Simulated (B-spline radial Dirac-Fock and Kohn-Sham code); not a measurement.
Z = 101 (mendelevium), transition energy 519 keV. Calculated with a B-spline atomic structure program, using a Dirac-Hartree-Slater potential of the neutral atom with a Latter tail (no hole, which puts coefficients of high multipoles low close above an edge), finite nucleus with surface currents. Subshells that would emit electrons below 1 keV are left out.

Task: A pure transition shows α(K) = 0.832, L1/L2 = 5.19 and L1/L3 = 26.4. What is its multipolarity?
A. E4
B. M2
C. E1
D. E2
E. M3
F. E3
G. M4
H. M1

Result: B. For comparison, α(K), L1/L2, L1/L3 are E1 0.0133, 3.83, 9.25; E2 0.0376, 0.613, 3.04; E3 0.0920, 0.363, 2.69; E4 0.201, 0.282, 2.42; M1 0.389, 6.21, 319; M3 1.46, 3.90, 5.64; M4 2.57, 3.10, 2.35.
